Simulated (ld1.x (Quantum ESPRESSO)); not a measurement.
# Pseudopotential generation for Pm: TM, PBE, scalar-relativistic.

- Element: promethium
- Generator: ld1.x (Quantum ESPRESSO) 7.5
- Type: norm-conserving Troullier–Martins (Kleinman–Bylander form)
- Functional: PBE
- Relativity: scalar-relativistic
- Frozen core: [Kr] 4d10
- Valence charge: 15
- Reference configuration: 4f5 5s2 5p6 5d0 6s2 6p0
- Partial waves: 5s (bound): rc 1.80 bohr; 5d (bound, empty): rc 2.15 bohr; 4f (bound): rc 0.80 bohr; 5p (bound): rc 1.60 bohr
- Local potential: the p channel
- Core correction: none

Occupied shells without a wave of their own: 6s. They enter only through the test configuration that unscreens the potential.

(1) Does this generation succeed?

## Answers

(1) No. ld1.x (Quantum ESPRESSO) 7.5 stopped with "run_pseudo: Errors in PS-KS equation": the pseudo-atom solver did not find the valence states with the expected number of nodes, which is the usual sign of a ghost state.

Timing: the calculation behind this lasted 0.57 s of wall time on one thread (processor not recorded).
